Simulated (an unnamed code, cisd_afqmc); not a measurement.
System: GeBr, charge 0, doublet. GeBr (SMILES [Ge][Br], doublet).
B3LYP-D3(BJ)/def2-TZVP minimum from the unnamed code:
```
Ge
Br 1 2.3528
```
Charge 0, spin multiplicity 2.

Atomisation energy term by term, kcal/mol (programs: unnamed code, cisd_afqmc). UHF or UKS for unpaired electrons; spin-orbit terms are left out. Correlated methods leave the cores frozen (noble-gas shells, and filled d and f shells in the p block). No relativity. AFQMC/CISD: phaseless, guided by CISD from CCSD amplitudes; bars are statistical, one sigma. Outlying blocks are dropped, and bars are widened where a walk drifts. Over all cases where full CI ran beside it in this data, AFQMC minus full CI had a median of +0.1 mEh and passed +0.4 mEh in a tenth of the cases. CBS(X,Y): correlation extrapolated as X^-3, Hartree-Fock from the larger set (Q,5: extrapolated as (X+1)exp(-9√X)). A bracket is a step between two methods taken in the basis named. Spin-orbit terms, left out, reach several kcal/mol for Br and I, and more for heavier atoms.

| term | basis | kcal/mol |
|---|---|---|
| Hartree-Fock | CBS(cc-pVQZ,cc-pV5Z) | 54.31 |
| CCSD correlation | CBS(cc-pVQZ,cc-pV5Z) | 26.24 |
| (T) | CBS(cc-pVQZ,cc-pV5Z) | 3.61 |
| CCSDT(Q) - CCSD(T) | cc-pVQZ | 0.22 |
| CCSDTQ - CCSDT(Q) | cc-pVDZ | -0.04 |
| minus zero-point energy | B3LYP-D3(BJ)/def2-TZVP, harmonic | -0.41 |
| sum: D0 |  | 83.9 |

The step beyond CCSD(T) by other levels: CCSDTQ in cc-pVDZ 0.37; AFQMC/CISD in cc-pVDZ 0.23 ± 0.17; CCSDT(Q) in cc-pVDZ 0.41; CCSDT(Q) in cc-pVTZ 0.26 kcal/mol.
